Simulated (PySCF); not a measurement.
Static response to an electric field

Species: C₅H₆N₂O.
Atom-mapped SMILES: `[cH:1]1[n:2][n:3][c:4]([CH:5]2[CH2:6][CH2:7]2)[o:8]1` (hydrogens: H9 on C1; H10 on C5; H11, H12 on C6; H13, H14 on C7)

Structure used (GFN2-xTB), in Å, numbered top down from 1:
```
atom  x, y, z in Å
C1     2.5477   -0.1190    0.5541
N2     2.7447    0.9710   -0.0980
N3     1.5449    1.3643   -0.5726
C4     0.6748    0.4872   -0.1818
C5    -0.7536    0.4941   -0.4548
C6    -1.4728   -0.8171   -0.6553
C7    -1.7067   -0.0332    0.5889
O8     1.2560   -0.4960    0.5490
H9     3.2759   -0.7121    1.0664
H10   -1.0497    1.3472   -1.0480
H11   -2.2462   -0.8486   -1.4067
H12   -0.8882   -1.7220   -0.5853
H13   -2.6446    0.4855    0.7111
H14   -1.2827   -0.4017    1.5107
```

Level: CAM-B3LYP/def2-SVPD (PySCF), static field, nuclei fixed, core orbitals frozen in the response. The polarisability tensor in these axes (au):

```
x   88.93  4.91  3.58
y    4.91 62.82 -4.94
z    3.58 -4.94 57.34
```

Q: Give the principal values, the mean and the anisotropy Δα = √{½[(α1 − α2)² + (α2 − α3)² + (α1 − α3)²]}.

A: Principal values 53.54, 65.51 and 90.04 au; mean 69.70 au = 10.33 Å³ = 11.49 × 10⁻⁴⁰ C²·m²/J; Δα = 32.23 au (46 % of the mean).

Q: What is the dipole moment, and where does it point?

A: (-2.58, -2.74, 1.25) D, 3.96 D in size, pointing from the negative to the positive side. Measured along this direction, the outermost atoms are N2 at the negative end and H13, H11, H14 and H12 at the positive end.

Q: Give the eigenvalues of the traceless quadrupole moment Θ = ½Σq(3rr − r²1), origin at the centre of nuclear charge.

A: -13.92, 1.30, 12.62 D·Å. The values depend on the origin, since the dipole doesn't vanish. The electronic extent ⟨r²⟩ about the same centre is 893 bohr², a root-mean-square distance of 2.08 Å for the 58 electrons.

Q: What would n − 1 = 2πNα be for an ideal gas of these molecules at 400 K and 1 atm, electronic part alone?

A: N = p/kT = 1.8347 × 10¹⁹ cm⁻³, so n − 1 = 2π × N × 10.33 × 10⁻²⁴ cm³ = 1191 × 10⁻⁶ at long wavelengths.

Q: What depolarisation ratio follows for Rayleigh scattering of linearly polarised light, taking the static tensor?

A: ρ = 3Δα²/(45ᾱ² + 4Δα²) = 3116.8/(218587 + 4155.8) = 0.014.

Q: Sum over states: ᾱ = Σ f/ω², ω in Eh. What share falls to these 8 lowest TDDFT singlets (eV, f)? 5.85, 0.0002; 6.42, 0.3027; 6.91, 0.0137; 7.33, 0.0001; 7.51, 0.0004; 7.67, 0.1066; 7.91, 0.0069; 7.93, 0.0216.

A: They add up to 7.35 au, 10.5 % of the 69.70 au; the largest single term is 5.44 au, from the state at 6.42 eV. Terms in order: 0.00, 5.44, 0.21, 0.00, 0.00, 1.34, 0.08, 0.25 au. Higher excitations give the rest. The strengths listed sum to 0.452.

Isolated species at its GFN2-xTB geometry (one conformer only).

Time and hardware: the TDDFT CAM-B3LYP/def2-SVPD run behind this (14 atoms in its input) took 44 s of wall time on one thread of Intel Xeon Platinum 8259CL, with a peak memory of 0.95 GiB. The host was shared, so the time is rough.
